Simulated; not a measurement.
Gas-phase electronic energies from the program, PBE0-D4/def2-TZVP geometries. CCSD(T)/CBS is the MP2 limit (def2-TZVPP, def2-QZVPP) plus CCSD(T) − MP2 in def2-TZVPP, frozen cores. DFT in def2-TZVPP. Each species was taken in one conformer, which may not be the lowest. Close contacts that the SMILES don't draw, and that count in the energies: H···Al 1.95 Å in `BN([SiH3])[CH2][AlH2]`; Al···F 2.01 Å in `CB(F)[NH][AlH2]`.

Reaction (ligand exchange at the Al–C bond): `BN([SiH3])[CH2][AlH2]` + `CB(N)F` → `CB(F)[NH][AlH2]` + `BN(C)[SiH3]`

| level | ΔE (eV) |
| --- | --- |
| r2SCAN-D4 | -0.84 |
| B2PLYP | -0.88 |
| r2SCAN | -0.85 |
| MP2/CBS(def2) | -0.91 |

**Question.** What does CCSD(T)/CBS give? (Best estimate.)

**Answer.** The calculation gave: -0.88 eV. The listed levels differ from it by 0.04, 0.00, 0.03, -0.03 eV.

Largest T1 diagnostic among the species: 0.013.

In def2-TZVPP, CCSD(T) changes the Hartree–Fock value by +0.09 eV (the triples alone add +0.01 eV) and MP2 changes it by +0.06 eV. From PBE to PBE0 (25 % exact exchange), in def2-TZVPP and without D4, ΔE moves by −0.04 eV. The D4 term adds +0.03 eV with B3LYP and +0.02 eV with PBE0; it sums over pairs of atoms, weighted by their polarisabilities, and B3LYP, whose exchange is more repulsive, gets the larger term.

B3LYP here is the variant with VWN-RPA as its local correlation; programs differ in this.

CCSD(T)/CBS has its own doubt, a few kJ/mol and more with outer-core shells, so smaller differences from it don't rank the levels.

Wall-clock times of runs on species here (9 to 14 atoms): PBE0-D4/def2-TZVPP single point (4 runs), 2 to 5.5 s each on 2 to 4 threads; CCSD(T)/def2-TZVPP single point (4 runs), 3.1 s to 17 min each on 2 to 4 threads, plus one NVIDIA H100 GPU for one of the runs. They ran on various AMD EPYC and Arm Neoverse processors (where recorded). Some hosts and some GPUs were shared, so the times are rough. The program was a development build.
